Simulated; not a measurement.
Reactions of C₃H₈OSi (`C=C(C)O[SiH3]`).

Computed with an electronic-structure code on PBE0-D4/def2-TZVP structures; ΔE is electronic, products minus reactants. CCSD(T)/CBS adds triple-zeta CCSD(T) − MP2 to the extrapolated MP2 energy (def2 sets, frozen cores). This one scheme is used for every species. def2 core potentials past Kr. For Mg, Y outer-core shells are correlated without core-valence functions, which leaves a few kJ/mol of doubt a bond. Each species was taken in one conformer, which may not be the lowest.

```json
{"reaction": "`C=C(C)O[SiH3]` + `[OH][MgH]` → `[MgH][O][SiH3]` + `C=C(C)O`", "HF/CBS(def2) (kcal/mol)": "-14.2", "CCSD(T)/CBS(def2) (kcal/mol)": "-11.7"}
{"reaction": "`C=C(C)O[SiH3]` → `C[SiH2]CC=O`", "HF/CBS(def2) (kcal/mol)": "6.8", "CCSD(T)/CBS(def2) (kcal/mol)": "4.5"}
{"reaction": "`C=C(C)O[SiH3]` + H₂S → `C=C(S)O[SiH3]` + CH₄", "HF/CBS(def2) (kcal/mol)": "4.8", "CCSD(T)/CBS(def2) (kcal/mol)": "1.4"}
{"reaction": "`C=C(C)O[SiH3]` → `C=C(C)O` + `[SiH2]`", "HF/CBS(def2) (kcal/mol)": "72.3", "CCSD(T)/CBS(def2) (kcal/mol)": "73.8"}
{"reaction": "`C=C(C)O[SiH3]` → `CC(C)[Si]O`", "HF/CBS(def2) (kcal/mol)": "8.8", "CCSD(T)/CBS(def2) (kcal/mol)": "-1.5"}
{"reaction": "`C=C(C)O[SiH3]` + `C=N` → `C=NC(=C)C` + silanol", "HF/CBS(def2) (kcal/mol)": "-6.2", "CCSD(T)/CBS(def2) (kcal/mol)": "-8.1"}
{"reaction": "`C=C(C)O[SiH3]` + `[NH2][Y]([NH2])[OH]` → `[NH2][Y]([NH2])[O][SiH3]` + `C=C(C)O`", "HF/CBS(def2) (kcal/mol)": "-12.4", "CCSD(T)/CBS(def2) (kcal/mol)": "-9.9"}
{"reaction": "`C=C(C)O[SiH3]` → `C=COC[SiH3]`", "HF/CBS(def2) (kcal/mol)": "38.5", "CCSD(T)/CBS(def2) (kcal/mol)": "36.3"}
{"reaction": "`C=C(C)O[SiH3]` → `C[Si]1(C)CO1`", "HF/CBS(def2) (kcal/mol)": "5.2", "CCSD(T)/CBS(def2) (kcal/mol)": "-4.9"}
{"reaction": "`C=C(C)O[SiH3]` → `CC1C[SiH2]O1`", "HF/CBS(def2) (kcal/mol)": "-1.4", "CCSD(T)/CBS(def2) (kcal/mol)": "-7.1"}
```

Largest T1 diagnostic: 0.014, for `[SiH2]`.

Wall-clock times of runs on species here (3 to 13 atoms): PBE0-D4/def2-TZVP relaxation (18 runs), 0.6 to 59 s each; PBE0-D4/def2-TZVP vibrational analysis (17 runs), 0.9 s to 5.2 min each. They ran on 2 to 4 threads of various AMD EPYC, Arm Neoverse and Intel Xeon processors (where recorded). Some hosts were shared, and the program was a development build.
